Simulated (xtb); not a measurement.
C4H9O (SMILES CCCC[O]), doublet, geometry from GFN2-xTB. Base run: GFN2-xTB (xtb).

xtb was given this input:
```
$ xtb mol.xyz --gfn 2 --uhf 1 --json

# file mol.xyz
14

C      2.34449256    -0.09813638    -0.00073337
C      0.88937594    -0.48778015    -0.21704361
C     -0.04543918     0.71839659    -0.09204646
C     -1.50354472     0.27416734    -0.25316904
O     -2.00858632    -0.48751152     0.68447693
H      2.65776752     0.64052160    -0.73593568
H      2.48402591     0.32489821     0.99135532
H      2.98696168    -0.97020344    -0.09670548
H      0.58443175    -1.23051715     0.52249205
H      0.77427526    -0.93476375    -1.20784599
H      0.08186284     1.16614618     0.89499254
H      0.19852652     1.46432205    -0.85103369
H     -2.14713345     1.18699457    -0.35187235
H     -1.66133505    -0.18719037    -1.26330719
```

The base run was repeated with changes; each row names its change, and settings that it needs were set with it.

```json
[
 {"change": "base", "ΔE vs base (kJ/mol)": "0.00", "dipole (D)": "3.38", "SCF cycles": "10"},
 {"change": "gbsa = methanol", "ΔE vs base (kJ/mol)": "-26.9", "dipole (D)": "4.01", "SCF cycles": "11"},
 {"change": "etemp = 10000", "ΔE vs base (kJ/mol)": "-133.0", "dipole (D)": "4.69", "SCF cycles": "10"},
 {"change": "etemp = 1000", "ΔE vs base (kJ/mol)": "-3.61", "dipole (D)": "3.43", "SCF cycles": "10"}
]
```

ALPB and GBSA are two models with their own fitted parameters for each solvent, which aren't always the measured dielectric constant.
